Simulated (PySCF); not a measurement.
A computed series [M(H2O)]3+

Computed with PySCF 2.14.0, r2SCAN, def2-SVP on the ligands, density fitting, scalar-relativistic core potentials, no spin-orbit coupling, vacuum. Each member is relaxed from one template within its symmetry. Distances are means of the shortest metal–ligand contacts, charges and spins Mulliken's; removal energies are rigid, with the ligand's formal charge and no counterpoise, so too large; for an anion taken off a cation in vacuum most of it is the attraction of opposite charges, and multiply charged cations can part far more cheaply with an electron moved from ligand to metal. lcecp potentials hold a fixed number of 4f electrons in the core, out of states, spins and gaps.

| metal | basis on the metal | point group | M–H2O (Å) | charge on M (e) | removal of one H2O (eV) | unstable modes (below −25 cm⁻¹) |
| --- | --- | --- | --- | --- | --- | --- |
| La | lcecp-1-SVP with ECP46 | C2v | 2.339 | 2.61 | 4.43 | not given |
| Tm | lcecp-1-SVP with ECP58 | C2v | 2.141 | 2.54 | 5.41 | not given |
| Ac | Stuttgart RSC 1997 with ECP60 | C2v | 2.411 | 2.61 | 4.15 | not given |

What does the calculation give for Lu, lcecp-1-SVP with ECP60?

point group: C2v, M–H2O (Å): 2.119, charge on M (e): 2.52, removal of one H2O (eV): 5.54, unstable modes (below −25 cm⁻¹): not given.
```xyz
4

Lu    0.0000    0.0000   -0.0517
O     0.0000    0.0000    2.0677
H     0.7827    0.0000    2.7019
H    -0.7827    0.0000    2.7019
```

From La to Lu the M–H2O distance shrinks by 0.22 Å, the lanthanide contraction, and the energy to remove one H2O rises by 1.11 eV.

One start shape was tried for each, so a minimum needn't be the lowest isomer.

Time and hardware: 12 timed runs behind this (inputs of 4 atoms) took 0.1 to 26 s of wall time each (median 6.4 s), on 2 threads of various AMD EPYC, Arm Neoverse and Intel Xeon processors. The hosts were shared with other jobs.
